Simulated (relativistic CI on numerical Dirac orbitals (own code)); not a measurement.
## Inner-shell lines of Pa65+

These numbers are calculated, not measured: Dirac-Coulomb-Breit CI, KLI orbitals optimised for each configuration, QED by a radiative potential, valence Slater integrals scaled by 0.85 (own radial code, finite nucleus).

Configurations in the expansion (outside the closed core 1s2 2p6 3s2 3p6): 2s2 3d8, 2s 3d8 4p. Levels of other configurations are missing.

The table holds the strongest lines. The upper levels have an inner-shell vacancy. Auger decay, open to those above the ionisation limit, is not computed, and radiative decays to configurations outside the model are missing too. Absolute energies can be off by a few tenths of a per cent, and at this charge the scaling can make term splittings too narrow, so close lines can change order. LS names give the leading component, which can be well under half, for lower levels too. Brackets number the levels in order of energy.

```
 E (eV)                 Upper             Lower   A (s⁻¹)  gA (s⁻¹)
20841.5  2s 3d8 4p 3G°_5 [11]  2s2 3d8 3F_4 [1]  3.24e+14  3.56e+15
20846.1  2s 3d8 4p 3D°_3 [13]  2s2 3d8 1D_2 [2]  3.21e+14  2.25e+15
20853.0  2s 3d8 4p 3H°_5 [25]  2s2 3d8 1G_4 [6]  3.26e+14  3.59e+15
20853.2  2s 3d8 4p 5G°_4 [20]  2s2 3d8 3F_3 [4]  3.11e+14  2.80e+15
20858.7  2s 3d8 4p 3F°_3 [23]  2s2 3d8 3F_3 [4]  2.25e+14  1.58e+15
20858.7  2s 3d8 4p 3G°_3 [27]  2s2 3d8 3P_2 [5]  2.10e+14  1.47e+15
20860.5  2s 3d8 4p 3D°_3 [14]  2s2 3d8 3F_4 [1]  3.26e+14  2.28e+15
20861.8  2s 3d8 4p 3G°_4 [15]  2s2 3d8 3F_4 [1]  1.73e+14  1.56e+15
20866.0  2s 3d8 4p 3G°_3 [33]  2s2 3d8 1G_4 [6]  3.14e+14  2.20e+15
20866.0  2s 3d8 4p 3G°_3 [55]  2s2 3d8 3F_2 [8]  3.23e+14  2.26e+15
21169.1  2s 3d8 4p 3F°_4 [38]  2s2 3d8 3F_4 [1]  2.03e+14  1.82e+15
21169.8  2s 3d8 4p 3D°_3 [39]  2s2 3d8 3F_4 [1]  2.93e+14  2.05e+15
21174.5  2s 3d8 4p 3P°_2 [43]  2s2 3d8 1D_2 [2]  2.97e+14  1.49e+15
21181.9  2s 3d8 4p 3G°_4 [64]  2s2 3d8 3F_3 [4]  2.62e+14  2.36e+15
21182.7  2s 3d8 4p 3G°_5 [79]  2s2 3d8 1G_4 [6]  1.68e+14  1.85e+15
21184.2  2s 3d8 4p 3G°_5 [42]  2s2 3d8 3F_4 [1]  2.56e+14  2.81e+15
21186.2  2s 3d8 4p 3H°_5 [80]  2s2 3d8 1G_4 [6]  1.98e+14  2.17e+15
21191.9  2s 3d8 4p 3F°_2 [95]  2s2 3d8 3F_2 [8]  3.38e+14  1.69e+15
21192.5  2s 3d8 4p 3G°_3 [96]  2s2 3d8 3F_2 [8]  2.38e+14  1.66e+15
21192.7  2s 3d8 4p 1G°_4 [87]  2s2 3d8 1G_4 [6]  1.98e+14  1.78e+15
```

Cost: the run behind this took 0.17 s of wall time on one thread (processor not recorded).
